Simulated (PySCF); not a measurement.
Structure problem from calculated spectra and properties.

Elements present: C, Ga, H and N. Monoisotopic mass: 155.0225 u.

* Couplings: largest of the computed one-bond spin–spin couplings (means over like bonds): 13C–1H +138.6 (×3), 13C–1H +136.3 (×4), 13C–1H +132.7 (×4), 15N–1H -80.6, 13C–13C +35.4, 13C–13C +34.7 (×2), 15N–13C -9.3 Hz [B3LYP/pcJ-1 (pcSseg-1 on Ga), spin–dipole term left out for some pairs]
* 13C NMR: chemical shifts (computed TMS as zero) by class: 39.2 (1 C), 31.8 (2 C), 8.7 (2 C) ppm [GIAO PBE/pcSseg-1]
* UV, strongest line: among the 10 lowest singlet transitions: S4 at 5.79 eV (214 nm, f = 0.132) [TDDFT PBE0/def2-SVPD]
* Rotational structure: rotational constants A, B, C: 4.587, 1.194, 0.988 GHz [PBE0-D3(BJ)/def2-SVP]
* 1H NMR: chemical shifts (computed TMS as zero) by class: 3.24 (3 H), 2.62 (1 H), 1.66 (4 H), 0.36 (4 H) ppm [GIAO PBE/pcSseg-1]
* NMR, other nuclei: isotropic shieldings of nuclei other than C and H, by class: 173 (1 N), 1081 (1 Ga) ppm [GIAO PBE/pcSseg-1]
* UV, first state: lowest singlet excitation: 5.30 eV (234 nm, f = 0.000) [TDDFT PBE0/def2-SVPD]

The electronic properties come from PySCF, for the isolated species, density fitting. Levels stand in brackets. One conformer (not necessarily the lowest) at the PBE0-D3(BJ)/def2-SVP geometry, without solvent, vibrations or thermal averaging. Relativistic effects, spin–orbit coupling among them, are left out although an element past zinc is present. Each NMR value is the plain mean over a class of atoms that symmetry, rotation or inversion makes alike.

Task: Which formula fits the mass and the elements?

Result: C5H12GaN (calculated 155.0225). No other formula that holds each of these elements comes within 0.0003 u with a fitting electron parity and a possible valence count.

Task: Give a SMILES that accounts for the data.

Result: Numbering: `[CH3:1][NH:2][Ga:3]1[CH2:4][CH2:5][CH2:6][CH2:7]1`. 5 carbons fall into 3 classes; from least to most shielded: N-methyl carbon [C1] (39.2 ppm), ring CH2 carbon [C5/C6] (31.8 ppm, 2 C), ring CH2 carbon [C4/C7] (8.7 ppm, 2 C). Hydrogen classes from least to most shielded: 3 H on an N-methyl carbon, C1 (3.24 ppm), 1 H on a nitrogen bonded to C, Ga and H, N2 (2.62 ppm), 4 H on 2 ring CH2 carbons, C5/C6 (1.66 ppm, a mean of values up to 1.2 ppm apart in this geometry), 4 H on 2 ring CH2 carbons, C4/C7 (0.36 ppm, a mean of values up to 0.9 ppm apart in this geometry). The other shieldings belong to: 173 ppm, nitrogen bonded to C, Ga and H [N2]; 1081 ppm, gallium bonded to 2 C and N [Ga3]. The couplings run between: +138.6 Hz, N-methyl carbon [C1] and its hydrogen (with 2 like pairs); +136.3 Hz, ring CH2 carbon [C4] and its hydrogen (with 3 like pairs); +132.7 Hz, ring CH2 carbon [C5] and its hydrogen (with 3 like pairs); -80.6 Hz, nitrogen bonded to C, Ga and H [N2] and its hydrogen; +35.4 Hz, ring CH2 carbon [C5] and ring CH2 carbon [C6]; +34.7 Hz, ring CH2 carbon [C4] and ring CH2 carbon [C5] (with 1 like pair); -9.3 Hz, nitrogen bonded to C, Ga and H [N2] and N-methyl carbon [C1]. The optimised geometry has point group C1 and is an asymmetric top. Structure: `C[NH][Ga]1[CH2]CC[CH2]1`. Computed isomers that give other values at the same levels: `CC#[N+][GaH2-][CH2]CC` (rotational constant A: 1.696 GHz; this holds for the one conformer computed); `CC#[N+][GaH2-][CH](C)C` (rotational constant A: 2.113 GHz; this holds for the one conformer computed); `CC#[N]->[Ga]([CH3])([CH3])[CH3]` (rotational constant A: 2.538 GHz; this holds for the one conformer computed). The assignments are read from this structure; whether some other isomer fits the data as well wasn't checked. NMR values of atoms bound to Ga lack the spin–orbit term that these neighbours bring.

Cost: 7 timed runs behind this (inputs of 19 atoms) took 42 s to 4 min of wall time each (median 2.4 min), on one thread of Arm Neoverse N1 or Arm Neoverse V2. Among them: PBE/pcSseg-1 NMR shielding, 42 s; PBE0-D3(BJ)/def2-SVP geometry optimisation (4 runs), 1.9 to 4 min each; TDDFT PBE0/def2-SVPD, 3.1 min. The times give a sense of scale, and aren't a controlled comparison. The hosts were shared with other jobs, which can slow a run.
